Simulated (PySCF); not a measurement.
## Removing the step error of a finite difference

System: H2CdClN (SMILES [NH2][Cd][Cl]), singlet, at a GFN2-xTB geometry (such geometries of metal compounds can be far from the true shape) (core potentials on Cd). Level: PBE/def2-SVP, polarisability (PySCF). Sums are taken with unrounded values, so a last digit can differ.

Second differences of the energy in a field along z gave a polarisability along z of 53.226 bohr³ at step 0.005 and 53.558 bohr³ at step 0.02 (atomic units).

Question: Extrapolate to zero step.

Answer: The leading error of a symmetric difference goes as h², so A(h) = A0 + c h². Then c = (53.558 - (53.226))/(0.02² - 0.005²) = 887 (atomic units) and A0 = 53.226 - c × 0.005² = 53.203 bohr³. The analytic value from the same program and level is 53.204 bohr³: the smaller step missed it by 0.022, the extrapolation by 0.000.
